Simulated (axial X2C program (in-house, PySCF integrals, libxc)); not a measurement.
FlBr: properties at the nuclei

Computed with an in-house all-electron X2C program for linear molecules (integrals from PySCF): two-component X2C with atomic mean-field Coulomb and Gaunt terms, Gaussian nuclei, basis Fl dyall-cv3z, Br dyall-cv3z with contracted cores.

R = 2.833 Å (near the PBE0 minimum at charge 0 of the determinant lowest at the starting distance; the state shown can have its own minimum elsewhere).

Input and command:
```json
{"zs": [114, 35], "q": 0, "bas": ["dyall-cv3z", "dyall-cv3z"], "r0": 2.57, "levels": ["PBE0", "HF", "PBE50", "PBE", "TPSSh"], "nst": 2}
```
```bash
python soeom_b.py task.json out
```

Keys: zs atomic numbers; q charge; bas basis sets; r0 starting distance in Å; levels methods; nst determinants followed.

Determinant lowest in the PBE0 search, Ω = 1/2 (⟨Sz⟩ = -0.16, ⟨Lz⟩ = 0.66 at PBE0), spin on the atoms Fl -0.28, Br 0.12:

```json
{"level": "PBE0", "Eeff magnitude (GV/cm)": "662", "Ws magnitude Fl (kHz)": "3460", "A∥/gI Fl (MHz)": "42300", "qzz Fl (a.u.)": "-2.43", "A∥/gI Br (MHz)": "313", "qzz Br (a.u.)": "3.91", "μ (D)": "-4.43"}
{"level": "HF", "Eeff magnitude (GV/cm)": "912", "Ws magnitude Fl (kHz)": "4780", "A∥/gI Fl (MHz)": "42000", "qzz Fl (a.u.)": "-4.70", "A∥/gI Br (MHz)": "426", "qzz Br (a.u.)": "5.44", "μ (D)": "-3.32"}
{"level": "PBE50", "Eeff magnitude (GV/cm)": "786", "Ws magnitude Fl (kHz)": "4110", "A∥/gI Fl (MHz)": "45200", "qzz Fl (a.u.)": "-3.52", "A∥/gI Br (MHz)": "328", "qzz Br (a.u.)": "4.28", "μ (D)": "-4.44"}
{"level": "PBE", "Eeff magnitude (GV/cm)": "545", "Ws magnitude Fl (kHz)": "2840", "A∥/gI Fl (MHz)": "38900", "qzz Fl (a.u.)": "-1.48", "A∥/gI Br (MHz)": "314", "qzz Br (a.u.)": "3.55", "μ (D)": "-4.28"}
{"level": "TPSSh", "Eeff magnitude (GV/cm)": "611", "Ws magnitude Fl (kHz)": "3190", "A∥/gI Fl (MHz)": "42100", "qzz Fl (a.u.)": "-1.87", "A∥/gI Br (MHz)": "308", "qzz Br (a.u.)": "3.71", "μ (D)": "-4.54"}
```

Determinant 1.88 eV from it at PBE0 and this distance, Ω = 3/2 (⟨Sz⟩ = 0.51, ⟨Lz⟩ = 0.99 at PBE0), spin on the atoms Fl 0.01, Br 0.50:

```
level  Eeff magnitude (GV/cm)  Ws magnitude Fl (kHz)  A∥/gI Fl (MHz)  qzz Fl (a.u.)  A∥/gI Br (MHz)  qzz Br (a.u.)  μ (D)
 PBE0                       2                   3.45            15.1          12.44             604          -5.37   0.76
   HF                    6.85                   12.3             -38          15.04             583          -5.60   0.67
PBE50                     2.2                    3.9            -6.8          13.15             603          -5.44   0.70
  PBE                    1.92                   3.21            38.4          11.71             609          -5.29   0.82
TPSSh                    1.52                   2.63            17.6          12.52             604          -5.36   0.76
```

Eeff is the effective electric field on the electron electric dipole moment in this Ω state and Ws the scalar–pseudoscalar constant of the nucleus named (defined with the proton number Z and per Ω); A∥ (defined per Ω) follows by multiplying with gI = μI/(I μN); qzz is the electric field gradient, eQq0 = 234.96 MHz × Q/barn × qzz; μ is positive if the Br end (last atom) is positive. The operators were transformed with the bare-nucleus X2C matrices; with these basis sets, hyperfine constants and field gradients can be off by tens of per cent, and where levels differ in sign neither size nor sign is settled.

Problem. With gI(79Br) = 1.4043, Q(79Br) = 0.3087 barn (g factors from the IAEA table of nuclear moments by Stone; Q from Pyykkö, Mol. Phys. 2018), turn the PBE0 values of the first state into constants in MHz.

Solution. A∥(79Br) = 313 × 1.4043 = 440 MHz; eQq0(79Br) = 234.96 × (0.3087) × (3.91) = 284 MHz.

Each state is one determinant with collinear spin. Unrestricted Hartree–Fock can overshoot spin polarisation at the nuclei. Where Eeff spreads by more than a factor of two the levels disagree and none is to be relied on. The search compared states at one distance, so a state with another bond length can lie lower. Where a field gradient or hyperfine factor spreads by more than a factor of two over the levels, a constant derived from it is not to be relied on. PBE0 term energies can be off by some tenths of an eV.

Of two timed runs behind this (inputs of 2 atoms), the shorter took 8.7 s of wall time and the longer 11 s, on one thread of Arm Neoverse V1. The hosts were shared with other jobs.
